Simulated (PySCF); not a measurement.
HCl2Ga (SMILES [Cl][GaH][Cl]), singlet, at a GFN2-xTB geometry (such geometries of metal compounds can be far from the true shape), atoms displaced at random by about 0.08 Å a coordinate.

PySCF was given this input:
```python
from pyscf import gto, scf

mol = gto.M(
    atom='''
Ga   -0.31642707   -0.43064913    0.16617965
H    -1.17386167   -1.42999773    0.44401810
Cl    1.59963383   -0.26441993    1.00754434
Cl   -0.98445634    1.01058368   -1.33675320
''',
    basis='cc-pvdz',
    verbose=4,
)

mf = scf.RHF(mol)
mf.kernel()
g = mf.nuc_grad_method()
grad = g.kernel()
```

**Question.** Give the nuclear repulsion energy at the level PySCF with HF/cc-pVDZ, gradient.

**Answer.** 319.6420 Eh

**Question.** What is the computed dipole moment (HF/cc-pVDZ, gradient)?

**Answer.** 2.17 D

**Question.** Predict the HOMO energy from HF/cc-pVDZ, gradient.

**Answer.** -12.28 eV

**Question.** What number of basis functions does HF/cc-pVDZ, gradient give?

**Answer.** 68

**Question.** Predict the HOMO-LUMO gap from HF/cc-pVDZ, gradient.

**Answer.** 13.40 eV

**Question.** Give the Mulliken (on the basis functions themselves) charges in atom order at the level HF/cc-pVDZ, gradient.

**Answer.** Ga1 0.84, H2 -0.17, Cl3 -0.31, Cl4 -0.36
